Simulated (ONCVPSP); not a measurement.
# What one change does to a pseudopotential (Fm, ONCV)

ONCVPSP 4.0.1 input, shortened (lines: element, Z, core and valence counts, functional; n l f; lmax; l rc ep ncon nbas qcut; lloc lpopt rc5 dvloc0; l nproj debl; icmod fcfact rcfact), PBE, scalar-relativistic:

```
  Fm 100.00   13    3        4      upf
    1    0    2.00
    2    0    2.00
    2    1    6.00
    3    0    2.00
    3    1    6.00
    3    2   10.00
    4    0    2.00
    4    1    6.00
    4    2   10.00
    4    3   14.00
    5    0    2.00
    5    1    6.00
    5    2   10.00
    5    3   12.00
    6    0    2.00
    6    1    6.00
    3
    0    2.15    0.00    4    7    5.60
    1    2.45    0.00    4    7    5.20
    2    2.55    0.32    3    7    3.10
    3    0.95    0.00    4    7   12.20
    3    5    0.95    0.00
    0    2    2.30
    1    2    2.60
    2    3    1.60
    3    0    3.30
    0    0.00    0.00
```

In the s channel the program set the typed energies aside and used -2.752, 0.050 Ha. In the d channel the program set the typed energies aside and used 0.050, 1.650, 3.250 Ha.

All-electron outer shells of the reference configuration (PBE, scalar-relativistic, ld1.x):

| shell | level (eV) | outermost node (bohr) | outermost maximum (bohr) |
| --- | --- | --- | --- |
| 6p | -39.63 | 0.76 | 1.39 |
| 5f | -19.69 | 0.37 | 0.82 |

Change: s: qcut 4.

Cutoffs: the cutoffs (Ha) at which the residual kinetic energy of the hardest occupied pseudo-wave falls to 1 and 0.1 mHa per electron; they do not see the model core or the augmentation charge, which bear on the density cutoff. Errors are all-electron minus pseudo energies relative to the spin-unpolarised reference configuration.

Task: Predict the effect on cutoff, ghosts and configuration errors.

Result: The potential gets neither clearly harder nor softer (154 Ha and 220 Ha → 154 Ha and 220 Ha); both files keep a bound ghost (p, s); of the 3 tests that both files solve, the error grows in 2 and shrinks in 0 by more than 15 % and 0.3 meV (median size 19.0 → 23.8 meV).

```csv
quantity,base,changed
"cutoff, loose",154 Ha,154 Ha
"cutoff, tight",220 Ha,220 Ha
loose cutoff by channel,"s 11 Ha, p 6.4 Ha, f 154 Ha","s 7.0 Ha, p 6.4 Ha, f 154 Ha"
bound ghosts,"s, p","s, p"
GHOST(+) flags under 300 eV,s at 127.9 eV,none
tests with a reliable result,3 of 4,3 of 4
"error for 5f12 6s2 6p6 7s2, meV [ΔE -19.37 eV]",+19,+24
"error for 5f12 6s2 6p6 7s1, meV [ΔE -12.63 eV]",+12,+14
"error for 5f11 6s2 6p6, meV [ΔE 27.17 eV]",+83,+87
s: phases at 2.18 bohr within 0.05 rad from the reference energy up to (Ha; the scan ends near 5),3.8,2.8
p: phases at 2.49 bohr within 0.05 rad from the reference energy up to (Ha; the scan ends near 5),4.5,4.5
d: phases at 2.58 bohr within 0.05 rad from the reference energy up to (Ha; the scan ends near 5),to the end of the scan,to the end of the scan
f: phases at 0.96 bohr within 0.05 rad from the reference energy up to (Ha; the scan ends near 5),to the end of the scan,to the end of the scan
```

 A true bound ghost makes a file unfit for plane-wave use even where its test errors are small: the radial tests pick states by their node count and pass the ghost by.

Timing: of two timed runs behind this, the shorter took 6.7 s of wall time and the longer 6.8 s, on one thread (processor not recorded).
